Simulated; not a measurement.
Family: 14-atom H-ended SiGe nanodots. Gas-phase values, no solvent. Each species was relaxed from one start; no search for lower structures was made at this level. All members: neutral, multiplicity 1. Level: PBE-D3(BJ)/def2-SVP.  The sites of the replaced atoms aren't shown; other arrangements give other values. Orbital energies are measured against the vacuum level.

```tsv
species	k (number of Ge atoms)	LUMO (eV)
Si14H20 nanodot	0	-1.91
Si12Ge2H20 nanodot, form with Ge on one chosen set of sites	2	-1.87
Si10Ge4H20 nanodot, form with Ge on one chosen set of sites	4	withheld
Si8Ge6H20 nanodot, form with Ge on one chosen set of sites	6	-1.75
Si6Ge8H20 nanodot, form with Ge on one chosen set of sites	8	-1.68
Si2Ge12H20 nanodot, form with Ge on one chosen set of sites	12	-1.54
Ge14H20 nanodot	14	-1.51
```

Fit LUMO = a + b·x to the 6 complete rows by least squares, with x = k, the number of Ge atoms. Give a, b and the rms residual, and predict the withheld value.

Means of the 6 rows: x̄ = 7, ȳ = -1.71 eV. Σ(x − x̄)² = 150 and Σ(x − x̄)(y − ȳ) = 4.52, so b = 0.030 and a = ȳ − b·x̄ = -1.920 eV. The rms residual is 0.012 eV. At x = 4 the line gives -1.80 eV. The run for Si10Ge4H20 nanodot, form with Ge on one chosen set of sites gave -1.81 eV, so the line is off by 0.01 eV, within twice the rms residual.

Codes: unnamed code.
